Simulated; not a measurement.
Reaction (isomerisation): `OC1BC1` → `BC(=C)O`

Program: an electronic-structure code. Geometries: PBE0-D4/def2-TZVP. ΔE: electronic, gas phase. CCSD(T)/CBS adds triple-zeta CCSD(T) − MP2 to the extrapolated MP2 energy (def2 sets, frozen cores). Functionals use def2-TZVPP. One conformer a species, not always the lowest.

```csv
level,ΔE (kJ/mol)
ωB97M-V,-85.6
CCSD/CBS(def2),-92.2
```

Q: What does CCSD(T)/CBS give? (Estimate.)

A: Computed: -96.0 kJ/mol. The listed levels differ from it by 10.4, 3.8 kJ/mol.

Largest T1 diagnostic among the species: 0.013.

From BLYP to BHLYP (50 % exact exchange), in def2-TZVPP and without D4, ΔE moves by +11.9 kJ/mol. In def2-TZVPP, CCSD(T) changes the Hartree–Fock value by +8.7 kJ/mol (the triples alone add −3.8 kJ/mol) and MP2 changes it by +16.2 kJ/mol. Leaving LDA and LC-ωPBE aside and taking each functional with its dispersion term where it has one, the values, not all of them listed here, spread over 30.4 kJ/mol, from BLYP-D4 to PBE0-D4. LDA lies +14.0 kJ/mol from PBE without D4.

CCSD(T)/CBS has its own doubt, a few kJ/mol and more with outer-core shells, so smaller differences from it don't rank the levels.

Wall times of runs on species here (9 atoms): BLYP-D4/def2-TZVPP single point (2 runs), 2.4 to 13 s each; PBE0-D4/def2-TZVP vibrational analysis (2 runs), 1.7 to 6.5 min each. They ran on 2 threads of Arm Neoverse V1 or Intel Xeon at 2.5 GHz. The hosts were shared, so the times are rough. The program was a development build.
